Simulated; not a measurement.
Species: Lv. Configuration: [Rn] 5f13 6d10 7s2 7p5 (a chosen configuration; the ground configuration is not known).

All-electron calculation, scalar-relativistic Kohn-Sham, r2SCAN, spin-unpolarised, spherical densities, finite nucleus; meta-GGA in the generalised Kohn-Sham scheme; Fermi nuclear charge, rms radius 6.12 fm (estimated from 0.836 A^(1/3) + 0.57 fm). Program: a radial shooting solver on a logarithmic mesh with Libxc functionals.

Energy parts (Ry):
part                        energy
total                 -103294.6505
kinetic                141461.2854
electron-nucleus      -279401.9022
Hartree                 36103.4659
exchange-correlation    -1457.4995

Orbitals (lengths in bohr, moments of r in powers of bohr; r(max) is where P^2 peaks):
orbital  occ.  eigenvalue (Ry)   <1/r>      <r^4>    r(max)
1s          2        -15597.84   206.4  4.918e-08  0.004745
2s          2        -3239.223   48.70  5.821e-06   0.03185
2p          6        -2366.161   32.97  7.705e-06   0.03032
3s          2        -878.9553   17.14  0.0002094   0.09299
3p          6        -646.8510   12.94  0.0003327    0.1029
3d         10        -516.2761   11.53  0.0002732   0.08575
4s          2        -257.8783   7.451   0.003883    0.2066
4p          6        -182.8036   5.915   0.006638    0.2345
4d         10        -133.0147   5.262   0.008128    0.2376
4f         14        -88.29180   4.882   0.007228    0.1999
5s          2        -70.70797   3.528    0.05502    0.4108
5p          6        -45.61642   2.843     0.1031    0.4748
5d         10        -27.11779   2.443     0.1706    0.5201
5f         13        -10.28982   2.039     0.3427    0.5628
6s          2        -14.91695   1.662     0.8451    0.7982
6p          6         -7.62895   1.280      2.052    0.9663
6d         10         -2.35605  0.9557      6.875     1.190
7s          2         -1.81412  0.6833      24.73     1.704
7p          5         -0.46799  0.4424      139.6     2.388

The highest occupied level is 7p at -6.367 eV. Summed over all electrons, <r^2> = 98.32 bohr^2, which gives a Langevin (diamagnetic) susceptibility term of -77.9 x 10^-6 cm^3/mol. The density falls to 0.001 e/bohr^3 at r = 4.86 bohr. The electron density at the nucleus is 5.914e+07 e/bohr^3 (large components only).

The calculation behind this took 0.23 s of wall time on one thread (processor not recorded).
